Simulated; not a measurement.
**Nudged elastic band run: Cl3GeH5OSi**

input.yaml

```yaml
crystal:
  periodic: [false, false, false]
  atoms:
    - { symbol: Ge, position_ang: [-0.503713, 0.798502, -0.232235] }
    - { symbol: O, position_ang: [-0.868188, 0.807991, 1.454841] }
    - { symbol: H, position_ang: [-0.447693, 0.161907, 2.005376] }
    - { symbol: Cl, position_ang: [1.565478, 1.185205, -0.562503] }
    - { symbol: Cl, position_ang: [-1.67968, 2.307219, -1.140224] }
    - { symbol: Cl, position_ang: [-0.965965, -1.101994, -1.08623] }
    - { symbol: Si, position_ang: [1.783126, -2.991725, 1.522874] }
    - { symbol: H, position_ang: [0.833509, -4.124428, 1.464129] }
    - { symbol: H, position_ang: [2.357706, -2.737721, 0.184761] }
    - { symbol: H, position_ang: [2.863273, -3.287849, 2.49029] }
    - { symbol: H, position_ang: [1.056846, -1.779504, 1.980418] }
basis:
  gaussian: { orbitals: def2-SVP }
hamiltonian:
  xc: hf
neb:
  order_check: false
  images: 1
  f_tol: 0.03
  max_iterations: 60
  climbing: true
  final_atoms:
    - { symbol: Ge, position_ang: [0.60316249, -0.32514507, -0.41851257] }
    - { symbol: O, position_ang: [-0.71403562, -1.02659798, 2.34717412] }
    - { symbol: H, position_ang: [-0.77974534, -0.13064641, 2.64662855] }
    - { symbol: Cl, position_ang: [1.60591834, 0.08638916, -2.28827061] }
    - { symbol: Cl, position_ang: [0.41291022, 1.60323722, 0.5504732] }
    - { symbol: Cl, position_ang: [-1.4043845, -0.91879988, -0.97464764] }
    - { symbol: Si, position_ang: [1.77832576, -1.97028205, 0.89062987] }
    - { symbol: H, position_ang: [0.89371385, -3.13060483, 1.08908452] }
    - { symbol: H, position_ang: [2.95306618, -2.3600275, 0.07902642] }
    - { symbol: H, position_ang: [2.21747617, -1.34083338, 2.1474686] }
    - { symbol: H, position_ang: [-1.57170856, -1.24908628, 2.01244255] }
  initial_path:
    images:
      - { positions_ang: [[-0.503713, 0.798502, -0.232235], [-0.868188, 0.807991, 1.454841], [-0.447693, 0.161907, 2.005376], [1.565478, 1.185205, -0.562503], [-1.67968, 2.307219, -1.140224], [-0.965965, -1.101994, -1.08623], [1.783126, -2.991725, 1.522874], [0.833509, -4.124428, 1.464129], [2.357706, -2.737721, 0.184761], [2.863273, -3.287849, 2.49029], [1.056846, -1.779504, 1.980418]] }
      - { positions_ang: [[-0.00085829, 0.00057449, 0.0014031], [-0.00389828, -0.00416511, 2.12139562], [-0.9133287, -0.28809316, 2.45655795], [2.09369568, 0.00631453, -0.73488317], [-1.04893756, 1.81167797, -0.73535339], [-1.04185263, -1.81130607, -0.74344302], [1.3642028, -2.06719687, 0.82174059], [0.54803236, -3.27121675, 0.69567802], [2.56885265, -2.20942758, 0.00924716], [1.74042602, -1.87928222, 2.21990513], [0.68836495, -1.05027624, 1.96924901]] }
      - { positions_ang: [[0.60316249, -0.32514507, -0.41851257], [-0.71403562, -1.02659798, 2.34717412], [-0.77974534, -0.13064641, 2.64662855], [1.60591834, 0.08638916, -2.28827061], [0.41291022, 1.60323722, 0.5504732], [-1.4043845, -0.91879988, -0.97464764], [1.77832576, -1.97028205, 0.89062987], [0.89371385, -3.13060483, 1.08908452], [2.95306618, -2.3600275, 0.07902642], [2.21747617, -1.34083338, 2.1474686], [-1.57170856, -1.24908628, 2.01244255]] }
```

Run as:

```bash
$ dft run input.yaml --threads 4 --pin off --max-ram 5120MiB --backend cpu --events-out ev --progress --plain --runs-dir out
```

Output, in part (warnings, iteration lines):

```
NEB end point (image 0): max|allowed force component| = 1.294e-2 eV/Å (the criterion of neb.relax_end_points is 1.000e-2)
NEB end point (image 2): max|allowed force component| = 2.262e-2 eV/Å (the criterion of neb.relax_end_points is 1.000e-2)
NEB iter   1: max|band force component| = 3.615e0 eV/Å  barrier→ = 7.2170 eV  barrier← = 7.1833 eV  Δτ_max = 0.1942 Å  (104 SCF iters)
NEB iter   2: max|band force component| = 3.558e0 eV/Å  barrier→ = 5.1143 eV  barrier← = 5.0807 eV  Δτ_max = 0.2000 Å  (44 SCF iters)
NEB iter   3: max|band force component| = 2.824e0 eV/Å  barrier→ = 3.5451 eV  barrier← = 3.5115 eV  Δτ_max = 0.1991 Å  (41 SCF iters)
NEB iter   4: max|band force component| = 5.960e0 eV/Å  barrier→ = 3.1338 eV  barrier← = 3.1002 eV  Δτ_max = 0.0908 Å  (39 SCF iters)
NEB iter   5: max|band force component| = 1.483e0 eV/Å  barrier→ = 2.4727 eV  barrier← = 2.4390 eV  Δτ_max = 0.1996 Å  (34 SCF iters)
NEB iter   6: max|band force component| = 1.051e0 eV/Å  barrier→ = 2.0815 eV  barrier← = 2.0478 eV  Δτ_max = 0.1954 Å  (34 SCF iters)
NEB iter   7: max|band force component| = 8.359e-1 eV/Å  barrier→ = 1.7545 eV  barrier← = 1.7208 eV  Δτ_max = 0.2000 Å  (33 SCF iters)
NEB iter   8: max|band force component| = 4.803e-1 eV/Å  barrier→ = 1.4626 eV  barrier← = 1.4290 eV  CI = image 1  Δτ_max = 0.1949 Å  (33 SCF iters)
NEB iter   9: max|band force component| = 6.431e-1 eV/Å  barrier→ = 1.3667 eV  barrier← = 1.3330 eV  CI = image 1  Δτ_max = 0.1942 Å  (33 SCF iters)
NEB iter  10: max|band force component| = 1.879e0 eV/Å  barrier→ = 1.3966 eV  barrier← = 1.3629 eV  CI = image 1  Δτ_max = 0.0990 Å  (33 SCF iters)
NEB iter  11: max|band force component| = 1.664e0 eV/Å  barrier→ = 1.3805 eV  barrier← = 1.3469 eV  CI = image 1  Δτ_max = 0.1942 Å  (34 SCF iters)
NEB iter  12: max|band force component| = 1.133e0 eV/Å  barrier→ = 1.3577 eV  barrier← = 1.3241 eV  CI = image 1  Δτ_max = 0.1966 Å  (34 SCF iters)
NEB iter  13: max|band force component| = 1.929e0 eV/Å  barrier→ = 1.4198 eV  barrier← = 1.3861 eV  CI = image 1  Δτ_max = 0.1954 Å  (33 SCF iters)
NEB iter  14: max|band force component| = 1.581e0 eV/Å  barrier→ = 1.3696 eV  barrier← = 1.3359 eV  CI = image 1  Δτ_max = 0.1960 Å  (34 SCF iters)
NEB iter  15: max|band force component| = 1.804e0 eV/Å  barrier→ = 1.3075 eV  barrier← = 1.2738 eV  CI = image 1  Δτ_max = 0.1954 Å  (33 SCF iters)
NEB iter  16: max|band force component| = 2.245e0 eV/Å  barrier→ = 1.2716 eV  barrier← = 1.2380 eV  CI = image 1  Δτ_max = 0.1954 Å  (32 SCF iters)
NEB iter  17: max|band force component| = 2.131e0 eV/Å  barrier→ = 1.1114 eV  barrier← = 1.0778 eV  CI = image 1  Δτ_max = 0.1981 Å  (33 SCF iters)
NEB iter  18: max|band force component| = 1.897e0 eV/Å  barrier→ = 0.9419 eV  barrier← = 0.9082 eV  CI = image 1  Δτ_max = 0.1910 Å  (32 SCF iters)
NEB iter  19: max|band force component| = 1.779e0 eV/Å  barrier→ = 0.8564 eV  barrier← = 0.8228 eV  CI = image 1  Δτ_max = 0.1962 Å  (32 SCF iters)
NEB iter  20: max|band force component| = 1.582e0 eV/Å  barrier→ = 0.7397 eV  barrier← = 0.7061 eV  CI = image 1  Δτ_max = 0.1968 Å  (33 SCF iters)
NEB iter  21: max|band force component| = 1.869e0 eV/Å  barrier→ = 0.7735 eV  barrier← = 0.7399 eV  CI = image 1  Δτ_max = 0.1912 Å  (32 SCF iters)
NEB iter  22: max|band force component| = 2.123e0 eV/Å  barrier→ = 0.8000 eV  barrier← = 0.7664 eV  CI = image 1  Δτ_max = 0.1998 Å  (31 SCF iters)
NEB iter  23: max|band force component| = 1.970e0 eV/Å  barrier→ = 0.6686 eV  barrier← = 0.6350 eV  CI = image 1  Δτ_max = 0.2000 Å  (33 SCF iters)
NEB iter  24: max|band force component| = 1.967e0 eV/Å  barrier→ = 0.6146 eV  barrier← = 0.5810 eV  CI = image 1  Δτ_max = 0.2000 Å  (31 SCF iters)
NEB iter  25: max|band force component| = 1.163e0 eV/Å  barrier→ = 0.4560 eV  barrier← = 0.4224 eV  CI = image 1  Δτ_max = 0.1962 Å  (32 SCF iters)
NEB iter  26: max|band force component| = 1.363e0 eV/Å  barrier→ = 0.3994 eV  barrier← = 0.3657 eV  CI = image 1  Δτ_max = 0.1939 Å  (32 SCF iters)
NEB iter  27: max|band force component| = 1.540e0 eV/Å  barrier→ = 0.4205 eV  barrier← = 0.3868 eV  CI = image 1  Δτ_max = 0.1966 Å  (31 SCF iters)
NEB iter  28: max|band force component| = 1.357e0 eV/Å  barrier→ = 0.3398 eV  barrier← = 0.3061 eV  CI = image 1  Δτ_max = 0.1997 Å  (33 SCF iters)
NEB iter  29: max|band force component| = 1.087e0 eV/Å  barrier→ = 0.3612 eV  barrier← = 0.3276 eV  CI = image 1  Δτ_max = 0.1942 Å  (32 SCF iters)
NEB iter  30: max|band force component| = 1.392e0 eV/Å  barrier→ = 0.3292 eV  barrier← = 0.2956 eV  CI = image 1  Δτ_max = 0.2000 Å  (34 SCF iters)
NEB iter  31: max|band force component| = 1.460e0 eV/Å  barrier→ = 0.3115 eV  barrier← = 0.2779 eV  CI = image 1  Δτ_max = 0.1958 Å  (34 SCF iters)
NEB iter  32: max|band force component| = 1.369e0 eV/Å  barrier→ = 0.3309 eV  barrier← = 0.2972 eV  CI = image 1  Δτ_max = 0.1973 Å  (33 SCF iters)
NEB iter  33: max|band force component| = 1.284e0 eV/Å  barrier→ = 0.2931 eV  barrier← = 0.2595 eV  CI = image 1  Δτ_max = 0.1967 Å  (34 SCF iters)
NEB iter  34: max|band force component| = 1.400e0 eV/Å  barrier→ = 0.2897 eV  barrier← = 0.2561 eV  CI = image 1  Δτ_max = 0.2000 Å  (34 SCF iters)
NEB iter  35: max|band force component| = 1.349e0 eV/Å  barrier→ = 0.2637 eV  barrier← = 0.2300 eV  CI = image 1  Δτ_max = 0.1976 Å  (27 SCF iters)
NEB iter  36: max|band force component| = 1.218e0 eV/Å  barrier→ = 0.2574 eV  barrier← = 0.2237 eV  CI = image 1  Δτ_max = 0.2000 Å  (34 SCF iters)
NEB iter  37: max|band force component| = 1.312e0 eV/Å  barrier→ = 0.2966 eV  barrier← = 0.2630 eV  CI = image 1  Δτ_max = 0.1993 Å  (33 SCF iters)
NEB iter  38: max|band force component| = 1.365e0 eV/Å  barrier→ = 0.3652 eV  barrier← = 0.3315 eV  CI = image 1  Δτ_max = 0.2000 Å  (33 SCF iters)
NEB iter  39: max|band force component| = 1.258e0 eV/Å  barrier→ = 0.4285 eV  barrier← = 0.3948 eV  CI = image 1  Δτ_max = 0.2000 Å  (32 SCF iters)
NEB iter  40: max|band force component| = 1.053e0 eV/Å  barrier→ = 0.3251 eV  barrier← = 0.2914 eV  CI = image 1  Δτ_max = 0.1972 Å  (27 SCF iters)
NEB iter  41: max|band force component| = 1.056e0 eV/Å  barrier→ = 0.2865 eV  barrier← = 0.2529 eV  CI = image 1  Δτ_max = 0.1570 Å  (34 SCF iters)
NEB iter  42: max|band force component| = 1.126e0 eV/Å  barrier→ = 0.2637 eV  barrier← = 0.2300 eV  CI = image 1  Δτ_max = 0.0790 Å  (34 SCF iters)
NEB iter  43: max|band force component| = 1.113e0 eV/Å  barrier→ = 0.2664 eV  barrier← = 0.2327 eV  CI = image 1  Δτ_max = 0.1561 Å  (28 SCF iters)
NEB iter  44: max|band force component| = 1.073e0 eV/Å  barrier→ = 0.2504 eV  barrier← = 0.2168 eV  CI = image 1  Δτ_max = 0.0787 Å  (28 SCF iters)
NEB iter  45: max|band force component| = 1.101e0 eV/Å  barrier→ = 0.2444 eV  barrier← = 0.2107 eV  CI = image 1  Δτ_max = 0.1559 Å  (27 SCF iters)
NEB iter  46: max|band force component| = 9.711e-1 eV/Å  barrier→ = 0.2400 eV  barrier← = 0.2064 eV  CI = image 1  Δτ_max = 0.1950 Å  (28 SCF iters)
NEB iter  47: max|band force component| = 7.442e-1 eV/Å  barrier→ = 0.2353 eV  barrier← = 0.2017 eV  CI = image 1  Δτ_max = 0.1923 Å  (35 SCF iters)
NEB iter  48: max|band force component| = 1.034e0 eV/Å  barrier→ = 0.3015 eV  barrier← = 0.2679 eV  CI = image 1  Δτ_max = 0.1905 Å  (34 SCF iters)
NEB iter  49: max|band force component| = 1.152e0 eV/Å  barrier→ = 0.3953 eV  barrier← = 0.3616 eV  CI = image 1  Δτ_max = 0.1944 Å  (34 SCF iters)
NEB iter  50: max|band force component| = 1.148e0 eV/Å  barrier→ = 0.3555 eV  barrier← = 0.3218 eV  CI = image 1  Δτ_max = 0.1961 Å  (34 SCF iters)
NEB iter  51: max|band force component| = 1.095e0 eV/Å  barrier→ = 0.4189 eV  barrier← = 0.3852 eV  CI = image 1  Δτ_max = 0.1965 Å  (34 SCF iters)
NEB iter  52: max|band force component| = 1.070e0 eV/Å  barrier→ = 0.3468 eV  barrier← = 0.3131 eV  CI = image 1  Δτ_max = 0.1970 Å  (34 SCF iters)
NEB iter  53: max|band force component| = 1.091e0 eV/Å  barrier→ = 0.2604 eV  barrier← = 0.2268 eV  CI = image 1  Δτ_max = 0.1933 Å  (34 SCF iters)
NEB iter  54: max|band force component| = 1.292e0 eV/Å  barrier→ = 0.3026 eV  barrier← = 0.2689 eV  CI = image 1  Δτ_max = 0.2000 Å  (34 SCF iters)
NEB iter  55: max|band force component| = 1.280e0 eV/Å  barrier→ = 0.3509 eV  barrier← = 0.3172 eV  CI = image 1  Δτ_max = 0.2000 Å  (34 SCF iters)
NEB iter  56: max|band force component| = 9.633e-1 eV/Å  barrier→ = 0.2840 eV  barrier← = 0.2503 eV  CI = image 1  Δτ_max = 0.1006 Å  (28 SCF iters)
NEB iter  57: max|band force component| = 8.916e-1 eV/Å  barrier→ = 0.2618 eV  barrier← = 0.2281 eV  CI = image 1  Δτ_max = 0.1993 Å  (27 SCF iters)
NEB iter  58: max|band force component| = 7.116e-1 eV/Å  barrier→ = 0.2238 eV  barrier← = 0.1901 eV  CI = image 1  Δτ_max = 0.1970 Å  (34 SCF iters)
NEB iter  59: max|band force component| = 6.729e-1 eV/Å  barrier→ = 0.2007 eV  barrier← = 0.1670 eV  CI = image 1  Δτ_max = 0.1458 Å  (34 SCF iters)
NEB iter  60: max|band force component| = 8.474e-1 eV/Å  barrier→ = 0.2069 eV  barrier← = 0.1732 eV  CI = image 1  Δτ_max = 0.0662 Å  (34 SCF iters)
Error: NEB band did not converge after 60 iterations: max|band force component| = 8.47e-1 eV/Å (threshold 3.0e-2); raise `neb.max_iterations` in a new run, which can start from the last band evaluated (`neb.initial_path`, with `crystal.atoms` and `neb.final_atoms` set to its first and last images), …
```

The run ended unconverged. The band didn't meet its force threshold, so its energies are provisional: the largest band force was still 0.85 eV/Å, and over the last iterations the top moved between 0.20 and 0.22 eV. Neighbouring images lie up to 5.9 Å apart, so the band is torn or far too coarse. So few images can step over the top or miss a turn of the path. The orbitals stay closed-shell, which can raise the energy where a bond breaks towards radicals; this wasn't checked here.

Final band (atoms are numbered from 1 in the order of the input):

```json
{"image": "0", "path coordinate (Å)": "0.00", "energy (eV)": "0.000", "Ge1–O2 (Å)": "1.73", "Si7–H11 (Å)": "1.49", "Ge1–Si7 (Å)": "4.76"}
{"image": "1", "path coordinate (Å)": "5.58", "energy (eV)": "0.207", "Ge1–O2 (Å)": "3.32", "Si7–H11 (Å)": "3.99", "Ge1–Si7 (Å)": "2.41"}
{"image": "2", "path coordinate (Å)": "11.49", "energy (eV)": "0.034", "Ge1–O2 (Å)": "3.14", "Si7–H11 (Å)": "3.61", "Ge1–Si7 (Å)": "2.41"}
```

Time of the run: 2.5 min on 4 threads of Arm Neoverse V2, on a shared host, peak memory 0.44 GiB.
